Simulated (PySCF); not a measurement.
C$_{2}$H$_{4}$O$_{2}$, triplet, geometry from GFN2-xTB (a higher spin typed on purpose: for a closed-shell molecule this is an excited state); CCSD/3-21G (PySCF).

This input is right and runs as meant.

Here is a job for PySCF.
```python
from pyscf import gto, scf, cc

mol = gto.M(
    atom='''
C 
C  1 1.593587
O  2 1.365696 1 109.798219
O  2 1.284485 3 124.745628 1 -128.840275
H  1 1.083204 2 107.749076 4 -50.829564
H  1 1.090376 5 110.535231 2 -121.629789
H  1 1.086239 5 112.150934 6 -124.782156
H  3 0.973808 2 112.063831 4 -31.181268
''',
    basis='3-21g',
    spin=2,
    verbose=3,
)

mf = scf.UHF(mol)
mf.kernel()

mycc = cc.CCSD(mf)
mycc.kernel()
print('E(CCSD) = %.10f' % mycc.e_tot)
```

It converges to -226.81468 Eh.

Edit:
```diff
 mf = scf.UHF(mol)
-mf.kernel()
+mf.kernel
+print('E =', mf.e_tot)
```

### Question
What does the program do after this edit?

### Answer
mf.kernel was named but not called. The script prints E = 0, as no SCF has run by then; the correlated step runs the SCF itself and ends at -226.81468 Eh, so the printed SCF energy alone is wrong.

Edit:
```diff
     spin=2,
+    charge=1,
 )
```

### Question
What happens when this is run?

### Answer
The charge was typed as 1. The run stops with an error: `RuntimeError: Electron number 31 and spin 2 are not consistent`.
